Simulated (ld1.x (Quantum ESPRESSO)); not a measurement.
Logarithmic derivatives: potassium (K), ultrasoft

- Element: K (Z = 19)
- Generator: ld1.x (Quantum ESPRESSO) 7.5
- Type: ultrasoft
- Functional: PBE
- Relativity: scalar-relativistic
- Frozen core: [Ne]
- Valence charge: 9
- Reference configuration: 3s2 3p6 4s1 4p0
- Partial waves: 3s (bound): rcut 1.70, rcutus 2.20 bohr; 4s (bound): rcut 1.70, rcutus 2.20 bohr; 3p (bound): rcut 2.30, rcutus 2.85 bohr; 4p (bound, empty): rcut 2.30, rcutus 2.85 bohr; 3d channel at 0.1 Ry: rcut 1.75, rcutus 2.30 bohr; 3d channel at 1.2 Ry: rcut 1.75, rcutus 2.30 bohr
- Local potential: all-electron potential smoothed inside 2.50 bohr (lloc = -1)
- Core correction: none
- Augmentation charge: PSQ, inside the norm-conserving radii

The phase is arctan(r·u′/u) with u = r·R(r), unwrapped; energies in Ry, scanned from -5 to 5 Ry. A pole is an energy at which the radial function vanishes at the test radius. The pseudo phase is shifted by a multiple of π to meet the all-electron one at the reference energy, and phase errors are pseudo minus all-electron; the curves can meet again beyond the range given. Levels narrower than the energy grid can be missing from the lists of poles.

| channel | radius (bohr) | reference energy (Ry) | poles, all-electron | poles, pseudo | unbroken range about the reference energy with phases within 0.05 rad | phase error 1 Ry above the reference energy (rad) |
| --- | --- | --- | --- | --- | --- | --- |
| s | 3.12 | -0.17 | -2.57, 2.06 | -2.57, 1.93 | below 2.7 | -0.007 |
| p | 3.12 | -0.06 | -1.30, 2.79 | -1.30, 1.98 | below 0.5 | -0.170 |
| d | 3.12 | 0.10 | 0.59, 3.87 | 0.59, 3.92 | the whole range | +0.000 |

Phases in the s channel:

| E (Ry) | all-electron | pseudo |
| --- | --- | --- |
| -5.00 | 1.417 | 1.417 |
| -4.74 | 1.412 | 1.412 |
| -4.48 | 1.406 | 1.406 |
| -4.22 | 1.400 | 1.400 |
| -3.96 | 1.393 | 1.393 |
| -3.70 | 1.384 | 1.384 |
| -3.44 | 1.373 | 1.373 |
| -3.18 | 1.357 | 1.357 |
| -2.92 | 1.328 | 1.327 |
| -2.66 | 1.009 | 1.009 |
| -2.40 | -1.738 | -1.739 |
| -2.14 | -1.784 | -1.784 |
| -1.88 | -1.812 | -1.812 |
| -1.62 | -1.840 | -1.840 |
| -1.36 | -1.873 | -1.873 |
| -1.10 | -1.917 | -1.917 |
| -0.84 | -1.978 | -1.978 |
| -0.58 | -2.073 | -2.074 |
| -0.32 | -2.241 | -2.242 |
| -0.06 | -2.588 | -2.588 |
| 0.20 | -3.282 | -3.284 |
| 0.46 | -3.963 | -3.969 |
| 0.72 | -4.299 | -4.306 |
| 0.98 | -4.465 | -4.472 |
| 1.24 | -4.560 | -4.569 |
| 1.50 | -4.624 | -4.635 |
| 1.76 | -4.670 | -4.684 |
| 2.02 | -4.707 | -4.726 |
| 2.28 | -4.739 | -4.766 |
| 2.54 | -4.768 | -4.808 |
| 2.80 | -4.796 | -4.861 |
| 3.06 | -4.827 | -4.941 |
| 3.32 | -4.861 | -5.103 |
| 3.58 | -4.903 | -5.669 |
| 3.84 | -4.959 | -7.116 |
| 4.10 | -5.042 | -7.553 |
| 4.36 | -5.186 | -7.690 |
| 4.62 | -5.486 | -7.758 |
| 4.88 | -6.185 | -7.802 |

Timing: the run behind this took 1 s (wall time) on one thread (processor not recorded).
